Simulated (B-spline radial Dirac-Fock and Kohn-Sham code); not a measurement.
Form factor and incoherent scattering function of U²⁹⁺

System: uranium as U²⁹⁺ in the configuration 1s2 2s2 2p6 3s2 3p6 3d10 4s2 4p6 4d10 4f14 5s2 5p1.

Level of theory: relativistic Hartree-Fock (Dirac-Fock) wave functions, averaged over the configuration; a radial B-spline solver. f₀ is the Fourier transform of the spherical electron density, S the Waller-Hartree incoherent function, and s = sin θ/λ.

```
s (Å⁻¹)      f₀       S
      0  63.000   0.000
   0.05  62.887   0.098
    0.1  62.551   0.389
   0.15  61.999   0.861
    0.2  61.239   1.494
   0.25  60.287   2.266
    0.3  59.159   3.150
   0.35  57.874   4.120
    0.4  56.453   5.151
   0.45  54.918   6.220
    0.5  53.291   7.309
    0.6  49.849   9.492
    0.7  46.288  11.632
    0.8  42.746  13.704
    0.9  39.328  15.704
      1  36.109  17.630
    1.1  33.135  19.479
    1.2  30.430  21.247
    1.4  25.840  24.524
    1.6  22.274  27.487
    1.8  19.578  30.205
      2  17.565  32.740
    2.5  14.372  38.352
      3  12.256  42.772
    3.5  10.387  46.056
      4   8.710  48.533
      5   6.335  52.114
      6   5.135  54.615
```

f₀ starts at the number of electrons, 63, and has fallen to half at s ≈ 1.16 Å⁻¹. The sum of ⟨r²⟩ over the electrons is 6.126 bohr².

Values without a named source are computed, but for edge energies of neutral atoms, which are taken from tables.
